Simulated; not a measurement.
Spin polarisation of the 5f11 shell in Es. Start: [Rn] 5f(up 5.5, down 5.5) 7s2; electrons of 5f are moved from spin down to spin up, other shells keep equal spins. All-electron calculation, scalar-relativistic Kohn-Sham, PBE, spin-polarised, spherical densities, finite nucleus; Fermi nuclear charge, rms radius of each element as measured or else 0.836 A^(1/3) + 0.57 fm. Program: a radial shooting solver on a logarithmic mesh with Libxc functionals.

| moment (Bohr magnetons) | E - E(0) (eV) | e(5f up) (eV) | e(5f down) (eV) | 7s down minus up (eV) | 6p down minus up (eV) | 6s down minus up (eV) |
|---|---|---|---|---|---|---|
| 0 | 0.000 | -4.562 | -4.562 | 0.000 | 0.000 | 0.000 |
| 0.75 | -0.079 | -4.768 | -4.346 | 0.033 | 0.271 | 0.393 |
| 1.5 | -0.316 | -4.965 | -4.121 | 0.066 | 0.542 | 0.785 |
| 2.25 | -0.712 | -5.153 | -3.887 | 0.099 | 0.814 | 1.179 |
| 3 | -1.266 | -5.331 | -3.643 | 0.132 | 1.086 | 1.573 |

At moment 3 the spin-polarisation energy is -1.266 eV and the 5f exchange splitting 1.688 eV, that is 0.563 eV per Bohr magneton; E = -I m^2/4 would give I = 0.563 eV.

Timing: 5 timed runs behind this needed 0.4 to 0.45 s of wall time each (median 0.42 s), on one thread (processor not recorded).
